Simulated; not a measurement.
Born–Oppenheimer molecular dynamics of Cl₂FGeH (5 atoms, charge 0, multiplicity 1). It starts from a relaxed structure.

Method: RKS revPBE/def2-SVP.

- ensemble: NVE (velocity Verlet)
- time step: 0.5 fs
- steps asked: 100
- starting velocities drawn for: 300 K
- seed: 883439

First frame:

```xyz
5
Properties=species:S:1:pos:R:3
Ge 0.008 0.000 -0.055
F -0.029 0.000 1.696
H 1.478 0.000 -0.522
Cl -1.043 1.768 -0.717
Cl -1.043 -1.768 -0.717
```

What does the run give?

The run went to its last step.

```json
{
 "steps done": "100",
 "time covered": "50 fs",
 "mean temperature over the second half": "110 K",
 "spread of the potential energy over the second half": "2.2 meV per atom",
 "mean potential energy of the second half above the start": "14.8 meV per atom"
}
```

The conserved energy stayed within 0.026 meV per atom of its start (net change 0.017 meV per atom), so the integration is sound. A run of 0.05 ps of so small a system gives no equilibrium averages.

What happens to the structure?

The same pairs are bonded in the first frame and the last. Pairs count as bonded within 1.25 times the sum of covalent radii (0.12 Å more for H–H). Another seed would give other details.

How do temperature and energy run in time?


```csv
time (fs),T (K),potential energy less start (eV),conserved less start (meV/atom)
0.0,300,0.000,0.00
2.5,274,0.010,0.01
5.0,245,0.022,0.02
7.5,235,0.025,0.01
10.0,196,0.040,0.01
12.5,162,0.054,0.03
15.0,174,0.049,0.01
17.5,170,0.050,0.01
20.0,160,0.054,0.02
22.5,180,0.046,0.01
25.0,180,0.047,0.00
27.5,144,0.061,0.02
30.0,132,0.065,0.01
32.5,109,0.074,0.01
35.0,71,0.089,0.02
37.5,75,0.088,0.02
40.0,93,0.080,0.01
42.5,90,0.082,0.02
45.0,111,0.073,0.01
47.5,127,0.067,0.00
50.0,97,0.079,0.02
```

The run took 3.1 min on 1 thread of Arm Neoverse V2, on a shared host, peak memory 0.12 GiB.
